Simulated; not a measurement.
Problem. All-electron atom: Rn3+ in [Hg] 6p3. Calculated with a radial shooting solver on a logarithmic mesh with Libxc functionals: scalar-relativistic Kohn-Sham, exchange-only B88, spin-polarised, spherical densities, finite nucleus; open shells are filled with parallel spins first (spin-orbit coupling, left out, can overturn this in heavy ions); Fermi nuclear charge, rms radius 5.6915 fm. Some entries of the table are withheld. Estimate them.

| orbital | occ. | eigenvalue (hartree) | <r^2> (bohr^2) |
|---|---|---|---|
| 1s up | 1 | -3623.154 | 0.0003153 |
| 1s down | 1 | -3623.151 | 0.0003153 |
| 2s up | 1 | -660.7491 | 0.004753 |
| 2s down | 1 | -660.7480 | 0.004753 |
| 2p up | 3 | -560.7274 | 0.004118 |
| 2p down | 3 | -560.7253 | 0.004118 |
| 3s up | 1 | -162.8809 | 0.03048 |
| 3s down | 1 | -162.8791 | 0.03048 |
| 3p up | 3 | -134.5839 | 0.03196 |
| 3p down | 3 | -134.5819 | 0.03196 |
| 3d up | 5 | -107.4006 | 0.02651 |
| 3d down | 5 | -107.3988 | 0.02651 |
| 4s up | 1 | -39.65749 | 0.1435 |
| 4s down | 1 | -39.65441 | 0.1435 |
| 4p up | 3 | -30.38829 | 0.1654 |
| 4p down | 3 | -30.38500 | 0.1654 |
| 4d up | 5 | -20.18504 | 0.1832 |
| 4d down | 5 | -20.18136 | 0.1832 |
| 4f up | 7 | -9.06350 | 0.1963 |
| 4f down | 7 | -9.05945 | 0.1962 |
| 5s up | 1 | -8.50266 | 0.6608 |
| 5s down | 1 | -8.49377 | 0.6606 |
| 5p up | 3 | -5.79324 | 0.8519 |
| 5p down | 3 | -5.78377 | 0.8492 |
| 5d up | 5 | -2.79623 | 1.321 |
| 5d down | 5 | -2.77512 | 1.295 |
| 6s up | 1 | (1) | (2) |
| 6s down | 1 | (3) | (4) |
| 6p up | 3 | -1.27866 | 5.252 |
| 6p down | 0 | -1.16235 | 5.309 |

Solution. 
(1) 6s up eigenvalue (hartree): -1.86844
(2) 6s up <r^2> (bohr^2): 3.563
(3) 6s down eigenvalue (hartree): -1.76992
(4) 6s down <r^2> (bohr^2): 3.481

Cost: the calculation behind this took 0.33 s of wall time on one thread (processor not recorded).
